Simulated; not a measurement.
A geometry optimisation was started from the structure below. OSe, multiplicity 3; pre-relaxed with r2SCANh/def2-TZVP. The geometry shown is the pre-relaxed one.

```xyz
2

Se     0.8176    -0.0039    -0.0197
O     -0.8176     0.0039     0.0197
```
Charge 0, spin multiplicity 3.

The numbers are results of frozen-core CCSD(T)/def2-TZVP, unrestricted, not measurements.

Convergence was not reached. Cause: geometry relaxation stalled after 37 steps at max|allowed force component| = 3.42e-1 eV/Å: a line search along the steepest descent rejected every trial down to a displacement of 4.8e-6 Å, where the energy changed by +1.88e-5 eV against the -3.27e-6 eV the forces predict. The energy disagrees with the forces at that scale, which further steps cannot mend.

It made 37 energy evaluations.
